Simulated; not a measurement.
Reaction (substitution at a C–Al bond): `[CH3][Al]([OH])[OH]` + `[O]=[V]([OH])([OH])[F]` → `C[O][V](=[O])([OH])[F]` + `[OH][AlH][OH]`

Computed with an electronic-structure code on PBE0-D4/def2-TZVP structures; ΔE is electronic, products minus reactants. CCSD(T)/CBS is the MP2 limit (def2-TZVPP, def2-QZVPP) plus CCSD(T) − MP2 in def2-TZVPP, frozen cores. This one scheme is used for every species. Functionals use def2-TZVPP. HSE06 is defined as in plane-wave codes. For V outer-core shells are correlated without core-valence functions, which leaves a few kJ/mol of doubt a bond. Scalar relativity is left out up to krypton. One conformer a species, not always the lowest.

`[CH3][Al]([OH])[OH]`:

Cartesian coordinates in Å:
```
C 1.142 0.516 -0.855
Al -0.308 -0.147 0.238
O -1.903 0.201 -0.230
O 0.053 -1.053 1.628
H 1.151 1.610 -0.868
H 2.112 0.174 -0.488
H 1.033 0.190 -1.892
H -2.691 -0.072 0.236
H -0.589 -1.419 2.232
```

`[O]=[V]([OH])([OH])[F]`:

Z-matrix (Å, degrees):
```
V
O 1 1.753
O 1 1.752 2 109.6
O 1 1.552 2 109.1 3 -119.3
F 1 1.733 2 109.9 3 120.9
H 2 0.961 1 122.1 3 123.8
H 3 0.962 1 122.1 2 -123.8
```

`C[O][V](=[O])([OH])[F]`:

Cartesian coordinates in Å:
```
C 0.340 1.172 1.289
O 0.583 0.571 0.043
V -0.310 -0.475 -1.007
O -1.656 -0.810 -0.303
O 0.594 -1.962 -1.273
F -0.622 0.328 -2.517
H 1.114 0.856 1.993
H -0.643 0.887 1.676
H 0.385 2.258 1.175
H 0.214 -2.823 -1.077
```

`[OH][AlH][OH]`:

Cartesian coordinates in Å:
```
O -1.340 0.114 -0.686
Al 0.135 0.566 0.009
O 1.242 -0.523 0.679
H -1.682 -0.774 -0.765
H 0.498 2.089 0.033
H 1.147 -1.472 0.730
```

Question: Is it downhill or uphill in electronic energy at CCSD(T)/CBS, and by how much? (An estimate is asked.)

Answer: The calculation gave: Uphill: ΔE = +0.88 eV.

Question: What do these levels give: ωB97X-V, ωB97M-V, r2SCAN, HSE06, HF/def2-SVP, CCSD/def2-SVP, CCSD(T)/def2-SVP, HF/def2-TZVPP, SCS-MP2/def2-TZVPP, CCSD/def2-TZVPP, MP2/CBS(def2), CCSD/CBS(def2)? (Estimate.)

Answer: the program gave: ωB97X-V 0.84, ωB97M-V 0.91, r2SCAN 0.89, HSE06 0.89, HF/def2-SVP 0.62, CCSD/def2-SVP 0.65, CCSD(T)/def2-SVP 0.62, HF/def2-TZVPP 0.77, SCS-MP2/def2-TZVPP 0.80, CCSD/def2-TZVPP 0.87, MP2/CBS(def2) 0.89, CCSD/CBS(def2) 0.90 eV.

Largest T1 diagnostic among the species: 0.032, so the coupled-cluster value is less sure than usual.

In def2-TZVPP, CCSD(T) changes the Hartree–Fock value by +0.08 eV (the triples alone add −0.02 eV) and MP2 changes it by +0.09 eV. From BLYP to BHLYP (50 % exact exchange), in def2-TZVPP and without D4, ΔE moves by +0.03 eV. Leaving LDA and LC-ωPBE aside and taking each functional with its dispersion term where it has one, the values, not all of them listed here, spread over 0.13 eV, from B97M-V to r2SCAN0-D4.

Wall-clock times of runs on species here (6 to 10 atoms): LC-wPBE/def2-TZVPP single point (3 runs), 0.45 to 3.6 s each on 2 to 4 threads, plus one NVIDIA H100 GPU for one of the runs; CCSD(T)/def2-SVP single point (4 runs), 0.3 to 8.5 s each on 2 to 4 threads, plus one NVIDIA H100 GPU for one of the runs; wB97X-V/def2-TZVPP single point (4 runs), 1.1 to 7.5 s each on 2 to 4 threads, plus one NVIDIA H100 GPU for one of the runs; MP2/def2-QZVPP single point (3 runs), 7.5 to 16 s each on 2 to 4 threads, plus one NVIDIA H100 GPU for one of the runs; CCSD(T)/def2-QZVPP single point, 23 s on 4 threads; PBE0-D4/def2-TZVP vibrational analysis (4 runs), 11 to 99 s each on 2 to 4 threads, plus one NVIDIA H100 GPU for one of the runs. They ran on various AMD EPYC, Arm Neoverse and Intel Xeon processors (where recorded). Some hosts and some GPUs were shared, and the program was a development build.
